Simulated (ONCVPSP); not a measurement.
## What one change does to a pseudopotential (Ac (Z = 89), ONCV)

```json
{"Element": "actinium", "Generator": "ONCVPSP 4.0.1", "Type": "optimised norm-conserving Vanderbilt (ONCV)", "Functional": "PBE", "Relativity": "scalar-relativistic", "Frozen core": "[Xe] 4f14 5d10 6s2", "Valence charge": "9", "Reference configuration": "6p6 6d1 7s1 (charge +1)", "Partial waves": "7s: rc 3.55 bohr, ncon 4, nbas 9, qcut 1.4 1/bohr, 1 projector; 6p: rc 3.05 bohr, ncon 4, nbas 7, qcut 5.1 1/bohr, 1 projector; 6d: rc 3.20 bohr, ncon 3, nbas 7, qcut 3.1 1/bohr, 3 projectors, debl 1 Ha; f scattering state at 0.03 Ha: rc 3.70 bohr, ncon 4, nbas 9, qcut 2.9 1/bohr, 2 projectors, debl 3 Ha", "Local potential": "polynomial inside 2.35 bohr (lpopt 5, dvloc0 0 Ha)", "Core correction": "none"}
```

In the f channel the program set the typed energies aside and used -0.206, 2.794 Ha.

Change: all radii scaled by about 1.07 (s 3.78, p 3.26, d 3.42, f 3.96 bohr); local potential polynomial inside 2.50 bohr (lpopt 5, dvloc0 0 Ha).

Cutoffs: the cutoffs (Ha) at which the residual kinetic energy of the hardest occupied pseudo-wave falls to 1 and 0.1 mHa per electron; they do not see the model core or the augmentation charge, which bear on the density cutoff. Errors are all-electron minus pseudo energies relative to the spin-unpolarised reference configuration.

Q: What does the change do?

A: The potential gets neither clearly harder nor softer (4.5 Ha and 16 Ha → 4.8 Ha and 15 Ha); both files keep a bound ghost (s); the number of tests with a reliable result goes from 3 to 4; of the 3 tests that both files solve, the error grows in 0 and shrinks in 1 by more than 15 % and 0.3 meV (median size 6.9 → 6.3 meV).

```csv
quantity,base,changed
"cutoff, loose",4.5 Ha,4.8 Ha
"cutoff, tight",16 Ha,15 Ha
loose cutoff by channel,"s 4.5 Ha, p 4.3 Ha, d 3.7 Ha","s 4.8 Ha, p 3.9 Ha, d 3.6 Ha"
bound ghosts,s,s
GHOST(+) flags under 300 eV,f at 83.6 eV,none
tests with a reliable result,3 of 4,4 of 4
"error for 6p6 6d1 7s2, meV [ΔE -6.26 eV]",+6.9,+6.3
"error for 6p6 6d1 7s0, meV [ΔE 11.25 eV]",+3.8,+0.4
"error for 5f1 6p6 6d1 7s0, meV [ΔE 3.97 eV]",+563,+629
```

Base: The cutoffs count occupied waves only; projector 2 of the f channel, the hardest unoccupied one, needs 30 Ha at the loose tolerance. Changed file: The cutoffs count occupied waves only; projector 2 of the f channel, the hardest unoccupied one, needs 21 Ha at the loose tolerance. A true bound ghost makes a file unfit for plane-wave use even where its test errors are small: the radial tests pick states by their node count and pass the ghost by.

Time and hardware: of two timed runs behind this, the shorter took 4.5 s of wall time and the longer 4.8 s, on one thread (processor not recorded).
